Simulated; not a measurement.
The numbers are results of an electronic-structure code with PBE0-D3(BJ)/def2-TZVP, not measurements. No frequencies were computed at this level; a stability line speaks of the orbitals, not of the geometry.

Input:
```yaml
crystal:
  periodic: [false, false, false]
  atoms:
    - { symbol: O, position_ang: [-1.664218, -0.776807, 0.305871] }
    - { symbol: C, position_ang: [-0.676498, -0.102108, 0.048629] }
    - { symbol: Si, position_ang: [1.116085, -0.577172, 0.184834] }
    - { symbol: H, position_ang: [-0.791044, 0.935966, -0.317884] }
    - { symbol: H, position_ang: [2.015675, 0.520121, -0.221449] }
basis:
  gaussian: { orbitals: def2-tzvp }
hamiltonian:
  xc: pbe0
  dispersion: d3bj
relax:
  max_steps: 150
magnetization:
  spin_polarized: true
  initial_magnetization: 2
```

Output:

```
Functional definition: PBE0
687 factors; their error is unknown
mean field evaluation 1: about -10977.6006 eV, gradient 3.9e1 eV
mean field evaluation 2: about -10872.9113 eV, gradient 1.3e2 eV
mean field evaluation 4: about -10984.3590 eV, gradient 1.7e1 eV
mean field evaluation 8: about -10985.4749 eV, gradient 2.9e-1 eV
mean field evaluation 16: about -10985.5147 eV, gradient 2.2e-3 eV
mean field -10985.51473648 eV, -403.7102203165 hartree, gradient 7.8e-6 eV, S^2 2.009524; 0 other end points of the search recorded, 0 dependent functions left out
reference -10985.51476313 eV, -403.7102212956 hartree; 16, 14 occupied and 95, 97 virtual orbitals, 687 factors
relax step   1: F+E_penalty+E_count = -10985.58631312 eV  Δ(F+E_penalty+E_count) = +0.000e0 eV  max|allowed force component| = 1.480e0 eV/Å  Δτ_max = 0.0000 Å  (37 SCF iters, accepted)
these checks for a lower state are left out or cut short: starts, cluster_reference, orbital_swaps, neighbouring_geometries, increment
687 factors; their error is unknown
mean field -10985.54183668 eV, -403.7112162303 hartree, gradient 2.1e-5 eV, S^2 2.008595; 0 other end points of the search recorded, 0 dependent functions left out
reference -10985.54186322 eV, -403.7112172056 hartree; 16, 14 occupied and 95, 97 virtual orbitals, 687 factors
relax step   2: F+E_penalty+E_count = -10985.61342110 eV  Δ(F+E_penalty+E_count) = -2.711e-2 eV  max|allowed force component| = 7.890e-1 eV/Å  Δτ_max = 0.0179 Å  (40 SCF iters, accepted)
these checks for a lower state are left out or cut short: starts, cluster_reference, orbital_swaps, neighbouring_geometries, increment
687 factors; their error is unknown
mean field evaluation 32: about -10985.5183 eV, gradient 6.4e-2 eV
mean field -10985.55638053 eV, -403.7117507070 hartree, gradient 3.9e-5 eV, S^2 2.007848; 0 other end points of the search recorded, 0 dependent functions left out
reference -10985.55640685 eV, -403.7117516743 hartree; 16, 14 occupied and 95, 97 virtual orbitals, 687 factors
relax step   3: F+E_penalty+E_count = -10985.62796622 eV  Δ(F+E_penalty+E_count) = -1.455e-2 eV  max|allowed force component| = 1.496e-1 eV/Å  Δτ_max = 0.0464 Å  (40 SCF iters, accepted)
these checks for a lower state are left out or cut short: starts, cluster_reference, orbital_swaps, neighbouring_geometries, increment
687 factors; their error is unknown
mean field -10985.53823498 eV, -403.7110838702 hartree, gradient 4.8e-5 eV, S^2 2.007955; 0 other end points of the search recorded, 0 dependent functions left out
reference -10985.53826125 eV, -403.7110848358 hartree; 16, 14 occupied and 95, 97 virtual orbitals, 687 factors
relax step   4: F+E_penalty+E_count = -10985.60988817 eV  Δ(F+E_penalty+E_count) = +1.808e-2 eV  max|allowed force component| = 5.591e-1 eV/Å  Δτ_max = 0.0601 Å  (40 SCF iters, rejected (line search))
these checks for a lower state are left out or cut short: starts, cluster_reference, orbital_swaps, neighbouring_geometries, increment
687 factors; their error is unknown
mean field -10985.55994813 eV, -403.7118818138 hartree, gradient 1.9e-5 eV, S^2 2.007933; 0 other end points of the search recorded, 0 dependent functions left out
reference -10985.55997439 eV, -403.7118827788 hartree; 16, 14 occupied and 95, 97 virtual orbitals, 687 factors
relax step   5: F+E_penalty+E_count = -10985.63162410 eV  Δ(F+E_penalty+E_count) = -3.658e-3 eV  max|allowed force component| = 8.343e-2 eV/Å  Δτ_max = 0.0300 Å  (40 SCF iters, accepted)
these checks for a lower state are left out or cut short: starts, cluster_reference, orbital_swaps, neighbouring_geometries, increment
687 factors; their error is unknown
mean field -10985.56093984 eV, -403.7119182586 hartree, gradient 1.9e-5 eV, S^2 2.008042; 0 other end points of the search recorded, 0 dependent functions left out
reference -10985.56096608 eV, -403.7119192227 hartree; 16, 14 occupied and 95, 97 virtual orbitals, 687 factors
relax step   6: F+E_penalty+E_count = -10985.63269111 eV  Δ(F+E_penalty+E_count) = -1.067e-3 eV  max|allowed force component| = 3.806e-2 eV/Å  Δτ_max = 0.0267 Å  (40 SCF iters, accepted)
these checks for a lower state are left out or cut short: starts, cluster_reference, orbital_swaps, neighbouring_geometries, increment
687 factors; their error is unknown
mean field evaluation 64: about -10985.5609 eV, gradient 1.4e-5 eV
mean field -10985.56093909 eV, -403.7119182308 hartree, gradient 1.4e-5 eV, S^2 2.008081; 0 other end points of the search recorded, 0 dependent functions left out
reference -10985.56096532 eV, -403.7119191948 hartree; 16, 14 occupied and 95, 97 virtual orbitals, 687 factors
relax step   7: F+E_penalty+E_count = -10985.63271508 eV  Δ(F+E_penalty+E_count) = -2.397e-5 eV  max|allowed force component| = 1.437e-2 eV/Å  Δτ_max = 0.0060 Å  (43 SCF iters, accepted)
these checks for a lower state are left out or cut short: starts, cluster_reference, orbital_swaps, neighbouring_geometries, increment
687 factors; their error is unknown
mean field -10985.56097179 eV, -403.7119194325 hartree, gradient 1.8e-5 eV, S^2 2.008072; 0 other end points of the search recorded, 0 dependent functions left out
reference -10985.56099802 eV, -403.7119203965 hartree; 16, 14 occupied and 95, 97 virtual orbitals, 687 factors
relax step   8: F+E_penalty+E_count = -10985.63273851 eV  Δ(F+E_penalty+E_count) = -2.343e-5 eV  max|allowed force component| = 4.548e-3 eV/Å  Δτ_max = 0.0016 Å  (31 SCF iters, accepted)
687 factors; their error is unknown
mean field evaluation 96: about -10985.5610 eV, gradient 2.4e-5 eV
mean field -10985.56097179 eV, -403.7119194325 hartree, gradient 1.9e-5 eV, S^2 2.008072; 3 other end points of the search recorded, 0 dependent functions left out
reference -10985.56099802 eV, -403.7119203965 hartree; 16, 14 occupied and 95, 97 virtual orbitals, 687 factors
Total energy: -10985.63276474 eV, -403.7145577750 hartree
Atom 0 at    -1.699347    -0.731206     0.290533 Å, force     0.001935    -0.003048     0.001046 eV/Å
Atom 1 at    -0.680766    -0.145254     0.063923 Å, force    -0.004548    -0.000613     0.000338 eV/Å
Atom 2 at     1.147489    -0.624072     0.201014 Å, force    -0.000091     0.000119    -0.000068 eV/Å
Atom 3 at    -0.686585     0.913655    -0.312216 Å, force     0.003131     0.004076    -0.001531 eV/Å
Atom 4 at     1.919209     0.586877    -0.243254 Å, force    -0.000427    -0.000534     0.000215 eV/Å
Dipole moment:     0.373320     0.197438    -0.076898 e Å
```

Cost: around 22 core-seconds (rough).
